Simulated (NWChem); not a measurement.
```tsv
	SMILES	formula	geometry optimised at
A	[OH][Mg][NH2]	MgNH3O	PBE0/def2-SVP
B	[O+]#[C-]->[Cu][F]	CCuFO	PBE0/def2-SVP
C	C#CBCl	C2H2BCl	PBE0/def2-SVP
D	O[SiH](S)S	SiH4S2O	PBE0/def2-SVP
```

Task: Rank by dipole moment, lowest first, as NWChem gives it at TPSS/pcseg-1. Flexible species stand in one conformer each, which need not be the lowest.

Result: A (0.38 D), C (1.69 D), D (3.15 D), B (3.65 D)
